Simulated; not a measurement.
Reactions of C2H8OSi2 (`OC=C[SiH2][SiH3]`).

Calculated with an electronic-structure code (gas phase, PBE0-D4/def2-TZVP geometries, no zero-point term in ΔE). CBS: MP2 limit from def2 TZ/QZ plus the TZ coupled-cluster correction, frozen cores. This one scheme is used for every species. Double bonds are as drawn, so ΔE can hold a change between cis and trans. DFT in def2-TZVPP. One conformer a species, not always the lowest.

| reaction | PBE-D4 (kJ/mol) | ωB97X-V (kJ/mol) | MP2/CBS(def2) (kJ/mol) | CCSD(T)/CBS(def2) (kJ/mol) |
| --- | --- | --- | --- | --- |
| `O/C=C/[SiH2][SiH3]` + H₂O → `O/C=C/[SiH2]O` + SiH₄ | -75 | -98 | -100 | -94 |
| `O/C=C/[SiH2][SiH3]` → `O/C=C/[SiH3]` + `[SiH2]` | 247 | 242 | 246 | 231 |
| `O/C=C/[SiH2][SiH3]` → `O[Si@H]1C[C@@H]1[SiH3]` | -94 | -114 | -140 | -117 |
| `O/C=C/[SiH2][SiH3]` + `C=NC=N` → `C=N/C=N/[SiH3]` + `O/C=C/[SiH3]` | -28 | -44 | -54 | -42 |
| `O/C=C/[SiH2][SiH3]` + HCl → `O/C=C/[SiH2]Cl` + SiH₄ | -88 | -103 | -113 | -103 |
| `O/C=C/[SiH2][SiH3]` + H₂O → `O[SiH3]` + `O/C=C/[SiH3]` | -66 | -89 | -93 | -86 |

Largest T1 diagnostic: 0.015, for `C=N/C=N/[SiH3]`.

Wall times of runs on species here (2 to 13 atoms): PBE-D4/def2-TZVPP single point (12 runs), 0.25 to 3.9 s each; CCSD(T)/def2-TZVPP single point (12 runs), 0.25 s to 4.9 min each. They ran on 2 to 4 threads of various AMD EPYC, Arm Neoverse and Intel Xeon processors (where recorded). Some hosts were shared with other jobs. The program was a development build.
